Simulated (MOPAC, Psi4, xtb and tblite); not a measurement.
Conformational energy of C7H6OSe, SMILES O=Cc1cccc([SeH])c1. Scanned: dihedral O1–C2–C3–C4; all other coordinates were relaxed at GFN2-xTB. Points at φ and −φ are mirror images. Heavy atoms are numbered in the order of the SMILES O=Cc1cccc([SeH])c1, hydrogens after them in the order of the atoms that carry them; the mirror image has the same energies with the sign of each dihedral reversed.

Levels of theory: PM3, restricted, heats of formation // GFN2-xTB (MOPAC); GFN2-xTB (xtb and tblite); PM6, restricted, heats of formation // GFN2-xTB (MOPAC); PBE-D3(BJ)/def2-SVP // GFN2-xTB (Psi4).

Energies relative to the lowest point of each profile, in kcal/mol; the last columns give the difference from PBE-D3(BJ):

```json
[
 {"φ / °": "-165", "PM3": "0.1", "GFN2-xTB": "0.3", "PM6": "0.2", "PBE-D3(BJ)/def2-SVP": "0.5", "PM3 − PBE-D3(BJ)/def2-SVP": "-0.5", "GFN2-xTB − PBE-D3(BJ)/def2-SVP": "-0.3", "PM6 − PBE-D3(BJ)/def2-SVP": "-0.4"},
 {"φ / °": "-150", "PM3": "0.4", "GFN2-xTB": "1.1", "PM6": "0.6", "PBE-D3(BJ)/def2-SVP": "2.1", "PM3 − PBE-D3(BJ)/def2-SVP": "-1.7", "GFN2-xTB − PBE-D3(BJ)/def2-SVP": "-1.0", "PM6 − PBE-D3(BJ)/def2-SVP": "-1.5"},
 {"φ / °": "-135", "PM3": "0.8", "GFN2-xTB": "2.4", "PM6": "1.2", "PBE-D3(BJ)/def2-SVP": "4.5", "PM3 − PBE-D3(BJ)/def2-SVP": "-3.6", "GFN2-xTB − PBE-D3(BJ)/def2-SVP": "-2.1", "PM6 − PBE-D3(BJ)/def2-SVP": "-3.2"},
 {"φ / °": "-120", "PM3": "1.2", "GFN2-xTB": "3.8", "PM6": "1.8", "PBE-D3(BJ)/def2-SVP": "7.2", "PM3 − PBE-D3(BJ)/def2-SVP": "-6.0", "GFN2-xTB − PBE-D3(BJ)/def2-SVP": "-3.4", "PM6 − PBE-D3(BJ)/def2-SVP": "-5.4"},
 {"φ / °": "-105", "PM3": "1.4", "GFN2-xTB": "5.1", "PM6": "2.1", "PBE-D3(BJ)/def2-SVP": "9.6", "PM3 − PBE-D3(BJ)/def2-SVP": "-8.3", "GFN2-xTB − PBE-D3(BJ)/def2-SVP": "-4.5", "PM6 − PBE-D3(BJ)/def2-SVP": "-7.6"},
 {"φ / °": "-90", "PM3": "1.4", "GFN2-xTB": "5.6", "PM6": "2.1", "PBE-D3(BJ)/def2-SVP": "10.6", "PM3 − PBE-D3(BJ)/def2-SVP": "-9.2", "GFN2-xTB − PBE-D3(BJ)/def2-SVP": "-5.0", "PM6 − PBE-D3(BJ)/def2-SVP": "-8.4"},
 {"φ / °": "-75", "PM3": "1.3", "GFN2-xTB": "5.2", "PM6": "2.1", "PBE-D3(BJ)/def2-SVP": "9.7", "PM3 − PBE-D3(BJ)/def2-SVP": "-8.4", "GFN2-xTB − PBE-D3(BJ)/def2-SVP": "-4.5", "PM6 − PBE-D3(BJ)/def2-SVP": "-7.6"},
 {"φ / °": "-60", "PM3": "1.0", "GFN2-xTB": "4.1", "PM6": "1.8", "PBE-D3(BJ)/def2-SVP": "7.6", "PM3 − PBE-D3(BJ)/def2-SVP": "-6.5", "GFN2-xTB − PBE-D3(BJ)/def2-SVP": "-3.5", "PM6 − PBE-D3(BJ)/def2-SVP": "-5.8"},
 {"φ / °": "-45", "PM3": "0.7", "GFN2-xTB": "2.7", "PM6": "1.4", "PBE-D3(BJ)/def2-SVP": "5.0", "PM3 − PBE-D3(BJ)/def2-SVP": "-4.3", "GFN2-xTB − PBE-D3(BJ)/def2-SVP": "-2.3", "PM6 − PBE-D3(BJ)/def2-SVP": "-3.6"},
 {"φ / °": "-30", "PM3": "0.3", "GFN2-xTB": "1.4", "PM6": "0.9", "PBE-D3(BJ)/def2-SVP": "2.6", "PM3 − PBE-D3(BJ)/def2-SVP": "-2.3", "GFN2-xTB − PBE-D3(BJ)/def2-SVP": "-1.2", "PM6 − PBE-D3(BJ)/def2-SVP": "-1.7"},
 {"φ / °": "-15", "PM3": "0.1", "GFN2-xTB": "0.6", "PM6": "0.5", "PBE-D3(BJ)/def2-SVP": "0.9", "PM3 − PBE-D3(BJ)/def2-SVP": "-0.8", "GFN2-xTB − PBE-D3(BJ)/def2-SVP": "-0.4", "PM6 − PBE-D3(BJ)/def2-SVP": "-0.4"},
 {"φ / °": "0", "PM3": "0.0", "GFN2-xTB": "0.3", "PM6": "0.4", "PBE-D3(BJ)/def2-SVP": "0.3", "PM3 − PBE-D3(BJ)/def2-SVP": "-0.3", "GFN2-xTB − PBE-D3(BJ)/def2-SVP": "-0.1", "PM6 − PBE-D3(BJ)/def2-SVP": "0.0"},
 {"φ / °": "15", "PM3": "0.1", "GFN2-xTB": "0.6", "PM6": "0.5", "PBE-D3(BJ)/def2-SVP": "0.9", "PM3 − PBE-D3(BJ)/def2-SVP": "-0.8", "GFN2-xTB − PBE-D3(BJ)/def2-SVP": "-0.4", "PM6 − PBE-D3(BJ)/def2-SVP": "-0.4"},
 {"φ / °": "30", "PM3": "0.3", "GFN2-xTB": "1.4", "PM6": "0.9", "PBE-D3(BJ)/def2-SVP": "2.6", "PM3 − PBE-D3(BJ)/def2-SVP": "-2.3", "GFN2-xTB − PBE-D3(BJ)/def2-SVP": "-1.2", "PM6 − PBE-D3(BJ)/def2-SVP": "-1.7"},
 {"φ / °": "45", "PM3": "0.7", "GFN2-xTB": "2.7", "PM6": "1.4", "PBE-D3(BJ)/def2-SVP": "5.0", "PM3 − PBE-D3(BJ)/def2-SVP": "-4.3", "GFN2-xTB − PBE-D3(BJ)/def2-SVP": "-2.3", "PM6 − PBE-D3(BJ)/def2-SVP": "-3.6"},
 {"φ / °": "60", "PM3": "1.0", "GFN2-xTB": "4.1", "PM6": "1.8", "PBE-D3(BJ)/def2-SVP": "7.6", "PM3 − PBE-D3(BJ)/def2-SVP": "-6.5", "GFN2-xTB − PBE-D3(BJ)/def2-SVP": "-3.5", "PM6 − PBE-D3(BJ)/def2-SVP": "-5.8"},
 {"φ / °": "75", "PM3": "1.3", "GFN2-xTB": "5.2", "PM6": "2.1", "PBE-D3(BJ)/def2-SVP": "9.7", "PM3 − PBE-D3(BJ)/def2-SVP": "-8.4", "GFN2-xTB − PBE-D3(BJ)/def2-SVP": "-4.5", "PM6 − PBE-D3(BJ)/def2-SVP": "-7.6"},
 {"φ / °": "90", "PM3": "1.4", "GFN2-xTB": "5.6", "PM6": "2.1", "PBE-D3(BJ)/def2-SVP": "10.6", "PM3 − PBE-D3(BJ)/def2-SVP": "-9.2", "GFN2-xTB − PBE-D3(BJ)/def2-SVP": "-5.0", "PM6 − PBE-D3(BJ)/def2-SVP": "-8.4"},
 {"φ / °": "105", "PM3": "1.4", "GFN2-xTB": "5.1", "PM6": "2.1", "PBE-D3(BJ)/def2-SVP": "9.6", "PM3 − PBE-D3(BJ)/def2-SVP": "-8.3", "GFN2-xTB − PBE-D3(BJ)/def2-SVP": "-4.5", "PM6 − PBE-D3(BJ)/def2-SVP": "-7.6"},
 {"φ / °": "120", "PM3": "1.2", "GFN2-xTB": "3.8", "PM6": "1.8", "PBE-D3(BJ)/def2-SVP": "7.2", "PM3 − PBE-D3(BJ)/def2-SVP": "-6.0", "GFN2-xTB − PBE-D3(BJ)/def2-SVP": "-3.4", "PM6 − PBE-D3(BJ)/def2-SVP": "-5.4"},
 {"φ / °": "135", "PM3": "0.8", "GFN2-xTB": "2.4", "PM6": "1.2", "PBE-D3(BJ)/def2-SVP": "4.5", "PM3 − PBE-D3(BJ)/def2-SVP": "-3.6", "GFN2-xTB − PBE-D3(BJ)/def2-SVP": "-2.1", "PM6 − PBE-D3(BJ)/def2-SVP": "-3.2"},
 {"φ / °": "150", "PM3": "0.4", "GFN2-xTB": "1.1", "PM6": "0.6", "PBE-D3(BJ)/def2-SVP": "2.1", "PM3 − PBE-D3(BJ)/def2-SVP": "-1.7", "GFN2-xTB − PBE-D3(BJ)/def2-SVP": "-1.0", "PM6 − PBE-D3(BJ)/def2-SVP": "-1.5"},
 {"φ / °": "165", "PM3": "0.1", "GFN2-xTB": "0.3", "PM6": "0.2", "PBE-D3(BJ)/def2-SVP": "0.5", "PM3 − PBE-D3(BJ)/def2-SVP": "-0.5", "GFN2-xTB − PBE-D3(BJ)/def2-SVP": "-0.3", "PM6 − PBE-D3(BJ)/def2-SVP": "-0.4"},
 {"φ / °": "180", "PM3": "0.0", "GFN2-xTB": "0.0", "PM6": "0.0", "PBE-D3(BJ)/def2-SVP": "0.0", "PM3 − PBE-D3(BJ)/def2-SVP": "0.0", "GFN2-xTB − PBE-D3(BJ)/def2-SVP": "0.0", "PM6 − PBE-D3(BJ)/def2-SVP": "0.0"}
]
```

PM3 is furthest from PBE-D3(BJ)/def2-SVP at -90 (-9.2 kcal/mol, below); its mean absolute difference over the points is 4.3 kcal/mol.

GFN2-xTB is furthest from PBE-D3(BJ)/def2-SVP at -90 (-5.0 kcal/mol, below); its mean absolute difference over the points is 2.4 kcal/mol.

PM6 is furthest from PBE-D3(BJ)/def2-SVP at -90 (-8.4 kcal/mol, below); its mean absolute difference over the points is 3.8 kcal/mol.
